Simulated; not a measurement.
Isolated molecules relaxed with PBE0-D4/def2-TZVP; ΔE leaves out vibrations. CBS: MP2 limit from def2 TZ/QZ plus the TZ coupled-cluster correction, frozen cores. DFT in def2-TZVPP. B3LYP here is the variant with VWN-RPA as its local correlation; programs differ in this. For Br, Ga outer-core shells are correlated without core-valence functions, which leaves a few kJ/mol of doubt a bond. Scalar relativity is left out up to krypton. One conformer a species, not always the lowest.

Reaction (redistribution): `NB(S)Br` + `C[O][Ga]([Br])[O][SiH3]` → `NB(Br)Br` + `C[O][Ga]([SH])[O][SiH3]`

**Question.** Is it downhill or uphill in electronic energy at CCSD(T)/CBS, and by how much? (An estimate is asked.)

**Answer.** The calculation gave: Uphill: ΔE = +0.23 eV.

**Question.** What do these levels give: PBE-D4, B3LYP-D4, B2PLYP, PBE0, HF/def2-TZVPP, SCS-MP2/def2-TZVPP, CCSD(T)/def2-TZVPP, HF/def2-QZVPP, MP2/def2-QZVPP, SCS-MP2/def2-QZVPP, HF/CBS(def2), CCSD/CBS(def2)? (Best estimate.)

**Answer.** The calculation gave: PBE-D4 0.23, B3LYP-D4 0.25, B2PLYP 0.27, PBE0 0.26, HF/def2-TZVPP 0.35, SCS-MP2/def2-TZVPP 0.25, CCSD(T)/def2-TZVPP 0.25, HF/def2-QZVPP 0.35, MP2/def2-QZVPP 0.23, SCS-MP2/def2-QZVPP 0.24, HF/CBS(def2) 0.35, CCSD/CBS(def2) 0.24 eV.

Largest T1 diagnostic among the species: 0.014.

In def2-TZVPP, CCSD(T) changes the Hartree–Fock value by −0.10 eV (the triples alone add −0.01 eV) and MP2 changes it by −0.11 eV.

Wall times of runs on species here (6 to 13 atoms): PBE-D4/def2-TZVPP single point (4 runs), 2.7 to 4.3 s each on 2 to 4 threads, plus one NVIDIA H100 GPU for 2 of the runs; PBE0-D4/def2-TZVP vibrational analysis, 1.9 min on 4 threads. They ran on AMD EPYC 7R13 or Intel Xeon Platinum 8259CL (where recorded). Some hosts and some GPUs were shared, and the program was a development build.
